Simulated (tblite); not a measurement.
Compound: C6H9O3 (doublet state).
SMILES with atom numbers: `[CH2:1][C@H:2]1[CH2:3][C@@H:4]2[O:5][CH2:6][O:7][C@H:8]1[O:9]2` (hydrogens: H10, H11 on C1; H12 on C2; H13, H14 on C3; H15 on C4; H16, H17 on C6; H18 on C8)

The geometry is computed with GFN2-xTB (gas phase). This method treats the open shell by occupation alone, without spin polarisation.

(1) What internal coordinates does the optimisation give?

Answers

(1) 
```json
{"bond": "C1–C2", "length (pm)": "146.1"}
{"bond": "C2–C3", "length (pm)": "154.3"}
{"bond": "C3–C4", "length (pm)": "154.3"}
{"bond": "C4–O5", "length (pm)": "140.7"}
{"bond": "O5–C6", "length (pm)": "140.2"}
{"bond": "C6–O7", "length (pm)": "140.5"}
{"bond": "O7–C8", "length (pm)": "140.1"}
{"bond": "C8–O9", "length (pm)": "139.6"}
{"bond": "C2–C8", "length (pm)": "158.9"}
{"bond": "C4–O9", "length (pm)": "140.7"}
{"bond": "C1–H10, C1–H11", "length (pm)": "107.2"}
{"bond": "C2–H12", "length (pm)": "109.4"}
{"bond": "C3–H13", "length (pm)": "108.8"}
{"bond": "C3–H14", "length (pm)": "108.8"}
{"bond": "C4–H15", "length (pm)": "109.1"}
{"bond": "C6–H16", "length (pm)": "109.3"}
{"bond": "C6–H17", "length (pm)": "110.7"}
{"bond": "C8–H18", "length (pm)": "109.0"}
```

Bonds in one row agree within 1 pm and their mean is given. A selection of angles:
```json
{"angle": "C1–C2–C3", "degrees": "114.0"}
{"angle": "C1–C2–C8", "degrees": "111.9"}
{"angle": "C3–C2–C8", "degrees": "100.2"}
{"angle": "C2–C3–C4", "degrees": "103.2"}
{"angle": "C3–C4–O5", "degrees": "112.9"}
{"angle": "C3–C4–O9", "degrees": "104.0"}
{"angle": "O5–C4–O9", "degrees": "109.5"}
{"angle": "C4–O5–C6", "degrees": "111.8"}
{"angle": "O5–C6–O7", "degrees": "113.9"}
{"angle": "C6–O7–C8", "degrees": "112.3"}
{"angle": "O7–C8–O9", "degrees": "110.4"}
{"angle": "C2–C8–O7", "degrees": "111.6"}
{"angle": "C2–C8–O9", "degrees": "104.1"}
{"angle": "C4–O9–C8", "degrees": "101.8"}
```

Torsions: C1–C2–C3–C4 120° (anticlinal); C2–C3–C4–O5 89° (synclinal); C3–C4–O5–C6 -57° (synclinal); C4–O5–C6–O7 -42° (synclinal); O5–C6–O7–C8 41° (synclinal); C6–O7–C8–O9 -57° (synclinal); O7–C8–O9–C4 70° (synclinal); C1–C2–C8–O7 149° (anticlinal); C3–C4–O9–C8 50° (synclinal).

O5 (oxygen bonded to 2 C) is bent (angle 111.8°). C1 (carbon bonded to C and 2 H) is almost planar (angles 120.2°, 120.1° and 118.6°, sum 358.9°, 0.07 Å off the plane of its three neighbours). Of the pairs four or more bonds apart, C3···H17 is among the closest relative to their van der Waals radii: 2.70 Å, 93 % of the sum of Bondi's values. The 6-membered ring C4–O5–C6–O7–C8–O9 has internal angles of 101.8° to 113.9° (sum 660°, against 720° for a flat polygon); it is puckered, 0.23 Å rms from its mean plane, widest ring torsion 70°. The 4 C–C bonds span 1.461 Å (C1–C2, drawn single) to 1.589 Å (C2–C8, drawn single), a spread of 0.128 Å. The 5-membered ring C2–C3–C4–O9–C8 has internal angles of 100.2° to 104.1° (sum 513°, against 540° for a flat polygon); it is puckered, 0.21 Å rms from its mean plane, widest ring torsion 50°.

Point group: C1 (no symmetry element, even within 0.4 Å). Its GFN2-xTB frequencies are all real (lowest 132 cm⁻¹). Torsions: H–C1–C2–C3 157° and -35°. 2 starts were optimised and ended at 0.00 and 1.56 kcal/mol (GFN2-xTB); the lowest of these is shown.

One conformer stands for the species.

Wall times with 18 atoms in the input: GFN2-xTB geometry optimisation, 0.25 s; GFN2-xTB harmonic vibrations run, 0.49 s. They ran on one thread of Arm Neoverse V2. This isn't a like-for-like benchmark. The hosts were shared, so the times are rough.
